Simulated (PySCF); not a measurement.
**Am(58+): ionisation energy**

Am(58+) [Kr] 4d1 (2D) → Am(59+) [Kr] (1S), as a difference of total energies. All numbers are calculated (PySCF 2.14, scalar relativity by spin-free X2C-1e, in an uncontracted even-tempered set (18 s from 8.6 bohr⁻², ratio 2.5; 14 p from 11 bohr⁻², ratio 2.5; 8 d from 11 bohr⁻², ratio 2.5; 4 f from 45 bohr⁻², ratio 2.7; 3 g from 68 bohr⁻², ratio 2.7)). The calculations carry no spin-orbit coupling.

```tsv
method	ionisation energy (eV)
UHF	3599.9
revPBE	3603.4
M06-2X	3603.2
```

Breit and QED terms and the two-electron picture change are absent.

The reference lies between the lowest fine-structure levels, while these numbers refer to the centres of the terms.

For comparison: 3641 ± 6 eV (theoretical estimate listed by NIST; NIST Atomic Spectra Database, ionization energies).
